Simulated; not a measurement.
`CC[SiH]1CO1` + H₂O → `OC[SiH]1CO1` + CH₄  (formal hydrolysis of a C–C bond)

Gas-phase electronic energies from the program, PBE0-D4/def2-TZVP geometries. CBS: MP2 limit from def2 TZ/QZ plus the TZ coupled-cluster correction, frozen cores. This one scheme is used for every species. One conformer a species, not always the lowest.

```tsv
species	CCSD(T)/CBS(def2) energy (Eh)
`CC[SiH]1CO1`	-483.21487
H₂O	-76.37941
`OC[SiH]1CO1`	-519.10686
CH₄	-40.46206
```

Problem. Work out ΔE.

Solution. ΔE = (-519.10686) + (-40.46206) − (-483.21487) − (-76.37941) = 0.02536 Eh = +66.6 kJ/mol.

Largest T1 diagnostic among the species: 0.013.

From r2SCAN to r2SCAN0 (25 % exact exchange), in def2-TZVPP and without D4, ΔE moves by +5.1 kJ/mol. Leaving LDA and LC-ωPBE aside and taking each functional with its dispersion term where it has one, the values, not all of them listed here, spread over 16.3 kJ/mol, from BLYP-D4 to PBE-QIDH. LDA lies +4.6 kJ/mol from PBE without D4.

Wall-clock times of runs on species here: CCSD(T)/def2-TZVPP single point (4 runs), 0.3 s to 3.6 min each. They ran on 2 to 4 threads of Arm Neoverse V1 (where recorded). Some shared hosts; development build.
